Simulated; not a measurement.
Reactions of BFH$_{5}$NSi (`B[SiH](N)F`).

Gas-phase electronic energies from the program, PBE0-D4/def2-TZVP geometries. CCSD(T)/CBS is the MP2 limit (def2-TZVPP, def2-QZVPP) plus CCSD(T) − MP2 in def2-TZVPP, frozen cores. This one scheme is used for every species. Functionals use def2-TZVPP. For Ga outer-core shells are correlated without core-valence functions, which leaves a few kJ/mol of doubt a bond. Scalar relativity is left out up to krypton. One conformer a species, not always the lowest.

| reaction | r2SCAN-D4 (eV) | CCSD(T)/CBS(def2) (eV) |
| --- | --- | --- |
| `B[SiH](N)F` + BH₃ → `B[SiH](B)F` + NH₃ | 0.75 | 0.84 |
| `B[SiH](N)F` + `NC(=O)S` → `BNC(=O)S` + `N[SiH2]F` | -1.61 | -1.62 |
| `B[SiH](N)F` + H₂ → `N[SiH2]F` + BH₃ | -0.37 | -0.44 |
| `B[SiH](N)F` + H₂O → `N[SiH](O)F` + BH₃ | -1.43 | -1.43 |
| `B[SiH](N)F` + `C=CCC` → `B/C=C/CC` + `N[SiH2]F` | -0.67 | -0.64 |
| `B[SiH](N)F` + `[SH][GaH][Cl]` → `B[S][GaH][Cl]` + `N[SiH2]F` | -1.21 | -1.21 |
| `B[SiH](N)F` + CH₃SH → `BSC` + `N[SiH2]F` | -1.48 | -1.42 |
| `B[SiH](N)F` + `N[SiH3]` → `B[SiH](F)[SiH2]N` + NH₃ | 0.69 | 0.78 |
| `B[SiH](N)F` + `N[SiH](N)F` → `N[Si@H](F)N[Si@H](N)F` + BH₃ | -1.05 | -1.09 |
| `B[SiH](N)F` + `CC(O)[SiH3]` → `BOC(C)[SiH3]` + `N[SiH2]F` | -1.88 | -1.87 |

Largest T1 diagnostic: 0.016, for `BNC(=O)S`.

Wall-clock times of runs on species here: PBE0-D4/def2-TZVP vibrational analysis (18 runs), 0.15 s to 7 min each. They ran on 2 to 4 threads of various AMD EPYC, Arm Neoverse and Intel Xeon processors (where recorded). Some shared hosts; development build.
